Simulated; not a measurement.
Values are calculated unless marked as measured or tabulated.
Am XX, configuration [Xe] 4f14 5d8 (the NIST ground configuration). Level of theory: Dirac Kohn-Sham, exchange-only PBE, spin-unpolarised, spherical densities, finite nucleus; open shells fill j = l - 1/2 first; Fermi nuclear charge, rms radius 5.9048 fm (a radial shooting solver on a logarithmic mesh with Libxc functionals).

Unscreened Slater integrals over Kohn-Sham orbitals (eV). Large and small components are both included. Empty in this configuration: 6s1/2.

F0(5d5/2,5d5/2): 31.794
F2(5d5/2,5d5/2): 16.955
F4(5d5/2,5d5/2): 11.687
F0(5d5/2,5d3/2): 32.195
F2(5d5/2,5d3/2): 17.141
G2(5d5/2,5d3/2): 17.080
G4(5d5/2,5d3/2): 11.775
F0(5d5/2,5p3/2): 33.204
F2(5d5/2,5p3/2): 17.636
G1(5d5/2,5p3/2): 22.261
G3(5d5/2,5p3/2): 14.173
F0(5d5/2,5p1/2): 34.549
G3(5d5/2,5p1/2): 13.113
F0(5d5/2,6s1/2): 24.783
G2(5d5/2,6s1/2): 4.4409
F0(5d3/2,5d3/2): 32.620
F2(5d3/2,5d3/2): 17.373
F0(5d3/2,5p3/2): 33.683
F2(5d3/2,5p3/2): 17.967
G1(5d3/2,5p3/2): 22.802
G3(5d3/2,5p3/2): 14.537
F0(5d3/2,5p1/2): 35.121
G1(5d3/2,5p1/2): 21.816
F0(5d3/2,6s1/2): 24.940
G2(5d3/2,6s1/2): 4.0736
F0(5p3/2,5p3/2): 34.895
F2(5p3/2,5p3/2): 18.846
F0(5p3/2,5p1/2): 36.548
G2(5p3/2,5p1/2): 18.499
F0(5p3/2,6s1/2): 25.331
G1(5p3/2,6s1/2): 2.9108
F0(5p1/2,5p1/2): 38.618
F0(5p1/2,6s1/2): 25.873
G1(5p1/2,6s1/2): 2.3996
F0(6s1/2,6s1/2): 21.696

Time and hardware: the run behind this needed 0.17 s of wall time on one thread (processor not recorded).
